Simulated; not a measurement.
Harmonic frequencies (cm⁻¹) at PBE0-D4/def2-TZVP from the program: 42, 88, 110, 164, 167, 223, 261, 304, 338, 346, 368, 483, 520, 572, 582, 676, 692, 789, 948, 1065, 1128, 1149, 1164, 1186, 1202, 1241, 1268, 1305, 1324, 1380, 1427, 1432, 1486, 3089, 3114, 3152.

Each molecule was computed in one conformer, which needn't be the lowest.

Problem. Which molecule is it?
A. `FC(F)C(F)C(F)(F)C(F)F`
B. `FC(F)CC(F)(F)C(F)(F)F`
C. `FC(F)C(F)(F)CC(F)(F)F`
D. `FCC(F)(C(F)F)C(F)(F)F`

Solution. D.

Wall-clock times of runs on species here: PBE0-D4/def2-TZVP vibrational analysis (4 runs), 82 s to 3.5 min each. They ran on one NVIDIA H100 GPU, with 4 threads of AMD EPYC 7R13. Shared hosts and GPUs; development build.
